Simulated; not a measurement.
Reactions of Ge4H14Si2 (`[GeH3][SiH2][GeH2][SiH2][GeH2][GeH3]`).

Gas-phase electronic energies from the program, PBE0-D4/def2-TZVP geometries. CCSD(T)/CBS is the MP2 limit (def2-TZVPP, def2-QZVPP) plus CCSD(T) − MP2 in def2-TZVPP, frozen cores. This one scheme is used for every species, atoms too. Functionals use def2-TZVPP. No spin–orbit coupling; open shells (•) take unrestricted orbitals. Spin–orbit coupling would lower the free atoms: a little for Si; clearly for Ge. For Ge outer-core shells are correlated without core-valence functions, so the limit isn't a true one: a few kJ/mol of doubt a bond, and 10 to 20 or more in all where bonds break to atoms. Scalar relativity is left out up to krypton. One conformer a species, not always the lowest.

```json
{"reaction": "`[GeH3][SiH2][GeH2][SiH2][GeH2][GeH3]` + `OC(O)F` → `OC(F)[O][GeH3]` + `[SiH3][GeH2][SiH2][GeH2][GeH3]`", "ωB97M-V (kJ/mol)": "-10", "CCSD/CBS(def2) (kJ/mol)": "-7", "B2PLYP (kJ/mol)": "-16", "CCSD(T)/CBS(def2) (kJ/mol)": "-5"}
{"reaction": "`[GeH3][SiH2][GeH2][SiH2][GeH2][GeH3]` + `[SiH3][SiH2][GeH3]` → `[GeH3][SiH2][SiH2][SiH2][GeH2][GeH3]` + `[GeH3][SiH2][GeH3]`", "ωB97M-V (kJ/mol)": "15", "CCSD/CBS(def2) (kJ/mol)": "16", "B2PLYP (kJ/mol)": "16", "CCSD(T)/CBS(def2) (kJ/mol)": "15"}
{"reaction": "`[GeH3][SiH2][GeH2][SiH2][GeH2][GeH3]` → `[GeH3][GeH2][SiH2][GeH2][GeH3]` + `[SiH2]`", "ωB97M-V (kJ/mol)": "239", "CCSD/CBS(def2) (kJ/mol)": "241", "B2PLYP (kJ/mol)": "236", "CCSD(T)/CBS(def2) (kJ/mol)": "248"}
{"reaction": "`[GeH3][SiH2][GeH2][SiH2][GeH2][GeH3]` + `[SiH3][GeH3]` → `[SiH3][GeH2][SiH2][GeH2][SiH2][GeH3]` + digermane", "ωB97M-V (kJ/mol)": "1", "CCSD/CBS(def2) (kJ/mol)": "1", "B2PLYP (kJ/mol)": "1", "CCSD(T)/CBS(def2) (kJ/mol)": "1"}
{"reaction": "`[GeH3][SiH2][GeH2][SiH2][GeH2][GeH3]` + GeH₄ → `[GeH3][SiH2][GeH2][GeH3]` + `[GeH3][SiH2][GeH3]`", "ωB97M-V (kJ/mol)": "12", "CCSD/CBS(def2) (kJ/mol)": "10", "B2PLYP (kJ/mol)": "4", "CCSD(T)/CBS(def2) (kJ/mol)": "13"}
{"reaction": "`[GeH3][SiH2][GeH2][SiH2][GeH2][GeH3]` + `[SiH3]S` → `S[SiH2][SiH2][GeH3]` + `[GeH3][SiH2][GeH2][GeH3]`", "ωB97M-V (kJ/mol)": "26", "CCSD/CBS(def2) (kJ/mol)": "24", "B2PLYP (kJ/mol)": "20", "CCSD(T)/CBS(def2) (kJ/mol)": "25"}
{"reaction": "`[GeH3][SiH2][GeH2][SiH2][GeH2][GeH3]` → `[GeH3][SiH2][GeH2][SiH2][GeH3]` + `[GeH2]`", "ωB97M-V (kJ/mol)": "200", "CCSD/CBS(def2) (kJ/mol)": "205", "B2PLYP (kJ/mol)": "196", "CCSD(T)/CBS(def2) (kJ/mol)": "212"}
{"reaction": "`[GeH3][SiH2][GeH2][SiH2][GeH2][GeH3]` + SiH₄ → `[SiH3][SiH2][GeH2][SiH2][GeH3]` + digermane", "ωB97M-V (kJ/mol)": "26", "CCSD/CBS(def2) (kJ/mol)": "25", "B2PLYP (kJ/mol)": "21", "CCSD(T)/CBS(def2) (kJ/mol)": "27"}
{"reaction": "`[GeH3][SiH2][GeH2][SiH2][GeH2][GeH3]` → 4 Ge• + 14 H• + 2 Si•", "ωB97M-V (kJ/mol)": "5382", "CCSD/CBS(def2) (kJ/mol)": "5409", "B2PLYP (kJ/mol)": "5313", "CCSD(T)/CBS(def2) (kJ/mol)": "5466"}
{"reaction": "`[GeH3][SiH2][GeH2][SiH2][GeH2][GeH3]` + `CO[SiH2]N` → `CO[SiH2][NH][GeH3]` + `[GeH3][SiH2][GeH2][SiH2][GeH3]`", "ωB97M-V (kJ/mol)": "35", "CCSD/CBS(def2) (kJ/mol)": "33", "B2PLYP (kJ/mol)": "30", "CCSD(T)/CBS(def2) (kJ/mol)": "35"}
```

Largest T1 diagnostic: 0.014, for `[SiH2]`.

Wall-clock times of runs on species here (3 to 20 atoms): PBE0-D4/def2-TZVPP single point (22 runs), 0.25 to 15 s each on 2 to 6 threads, plus one NVIDIA H100 GPU for 9 of the runs; B97M-V/def2-TZVPP single point (18 runs), 0.65 to 13 s each on 2 to 6 threads, plus one NVIDIA H100 GPU for 8 of the runs; CCSD(T)/def2-QZVPP single point (6 runs), 2.1 to 33 s each on 2 threads, plus one NVIDIA H100 GPU for 2 of the runs; MP2/def2-QZVPP single point (16 runs), 5.5 to 28 s each on 2 to 6 threads, plus one NVIDIA H100 GPU for 9 of the runs; PBE0-D4/def2-TZVP relaxation (22 runs), 1.3 s to 2.6 min each on 2 to 6 threads, plus one NVIDIA H100 GPU for 10 of the runs; PBE0-D4/def2-TZVP vibrational analysis (11 runs), 0.9 s to 5.2 min each on 2 to 4 threads, plus one NVIDIA H100 GPU for one of the runs. They ran on various AMD EPYC, Arm Neoverse and Intel Xeon processors (where recorded). Some hosts and some GPUs were shared, and the program was a development build.
